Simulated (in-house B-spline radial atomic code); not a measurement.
## Binding energies in the polonium ion Po²⁺

NIST's tabulated ground configuration is [Xe] 4f14 5d10 6s2 6p2; each binding energy is the energy of the ion with one electron taken from that subshell, relaxed, less that of the parent. Computed with an all-electron radial atomic-structure program (B-spline basis): Dirac-Hartree-Fock, average of configuration, Fermi nucleus of rms radius 5.5628 fm. Energies include first-order Breit, QED and recoil terms.

| subshell | X-ray name | binding energy (eV) | -ε (eV) | relaxation (eV) |
| --- | --- | --- | --- | --- |
| 1s | K | 93122.2 | 93755.5 | 96.7 |
| 2s | L1 | 16961.7 | 17090.2 | 57.9 |
| 3d3/2 | M4 | 2822.8 | 2862.6 | 34.5 |
| 3d5/2 | M5 | 2708.3 | 2745.5 | 33.7 |
| 4s | N1 | 1022.6 | 1039.9 | 13.9 |
| 4d3/2 | N4 | 526.8 | 540.1 | 12.6 |
| 4d5/2 | N5 | 501.1 | 513.5 | 12.1 |
| 5s | O1 | 210.7 | 215.5 | 4.2 |
| 4f5/2 | N6 | 210.6 | 222.7 | 12.3 |
| 4f7/2 | N7 | 204.9 | 216.5 | 12.1 |
| 5d3/2 | O4 | 60.58 | 63.13 | 2.56 |
| 5d5/2 | O5 | 57.14 | 59.46 | 2.38 |
| 6s | P1 | 37.64 | 38.24 | 0.51 |
| 6p | - | 25.07 | 25.37 | 0.28 |

Relaxation = -ε minus the binding energy without Breit, QED and recoil terms.

Emission lines follow as differences of binding energies, with λ = 12398.42 eV·Å / E:

| line | holes | energy (eV) | wavelength (Å) |
| --- | --- | --- | --- |
| M5-N7 | 3d5/2 → 4f7/2 | 2503.4 | 4.9526 |
| M4-N6 | 3d3/2 → 4f5/2 | 2612.2 | 4.7464 |

Task: What does it cost to remove both a 3d3/2 and a 4f5/2 electron?

Result: 3071.6 eV, which is 38.22 eV more than the two single binding energies together.

Task: What does it cost to remove both a 4s and a 4f5/2 electron?

Result: 1268.3 eV, which is 35.01 eV more than the two single binding energies together.

Time and hardware: 36 timed runs behind this took 1.8 to 2.5 s of wall time each (median 1.9 s), on one thread (processor not recorded).
